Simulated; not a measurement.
Starting geometry of a relaxation: Ge3Se2, start arrangement: square pyramid, atoms in the order Se-Ge-Ge-Ge-Se.

```xyz
5

Se     1.7386     0.0000    -0.3491
Ge     0.0000     1.7386    -0.3491
Ge    -1.7386     0.0000    -0.3491
Ge     0.0000    -1.7386    -0.3491
Se     0.0000     0.0000     1.3965
```
Charge 0, spin multiplicity 1.

Level of theory: B3LYP (VWN5)-D3(BJ)/def2-TZVP, restricted.

After 15 energy evaluations the energy has fallen by 261.1 kJ/mol and the atoms rearrange to a network that is three-dimensional, 8 bonds (2 Ge with 3 neighbours, 1 Ge with 4 neighbours, 2 Se with 3 neighbours). Against the start: No longer counted as bonds: Se1–Se5 (2.46 → 3.43 Å). Newly counted as bonds: Se1–Ge3 (3.48 → 2.66 Å). The end point (C2v): minimum.

Final geometry:
```xyz
5

Se     1.2577     0.0000    -1.2425
Ge     0.3134     1.8271     0.1888
Ge    -1.3737     0.0000    -0.8273
Ge     0.3134    -1.8271     0.1888
Se    -0.5107     0.0000     1.6925
```

The multiplicity was held at 1; other spin states were not compared, and one may lie lower. Bonds are judged by distance (1.2 times the sum of covalent radii, 1.32 for bridging hydrogen, 1.5 where pieces are held stiffly; atoms across a flat four-ring of two O, N, S or halogen bridges, and doubly bridged s-block atoms, are not joined).
